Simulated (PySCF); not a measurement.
AlH6NO2, neutral, multiplicity 1.

```xyz
10

Al     0.4533     0.3038     0.0000
H      2.0482     0.3700     0.0000
O     -0.3702     0.6357     1.4972
H     -0.2946     1.4564     1.9895
O     -0.3702     0.6357    -1.4972
H     -0.2946     1.4564    -1.9895
N     -0.1012    -1.6445     0.0000
H     -0.6815    -1.7744    -0.8330
H      0.6440    -2.3422     0.0000
H     -0.6815    -1.7744     0.8330
```

Coordinates come from a B3LYP-D3(BJ)/def2-SVP optimisation. Other conformers were not sampled.

The numbers are results of PySCF with PBE0/pcSseg-1, not measurements. Non-relativistic, no solvent.

Computed absolute GIAO shielding of each atom: isotropic value and principal components (ppm):
```
atom  σ(iso)    σ11    σ22    σ33  span
----  ------  -----  -----  -----  ----
Al1    468.9  419.8  488.4  498.4  78.6
H2      27.4   24.4   24.7   33.1   8.6
O3     298.8  267.9  294.0  334.5  66.6
H4      30.5   23.1   24.0   44.3  21.2
O5     298.8  267.9  294.0  334.5  66.6
H6      30.5   23.1   24.0   44.3  21.2
N7     229.5  225.1  230.2  233.1   8.0
H8      29.0   22.5   26.3   38.1  15.6
H9      29.5   24.3   24.4   39.9  15.7
H10     29.0   22.5   26.3   38.1  15.6
```
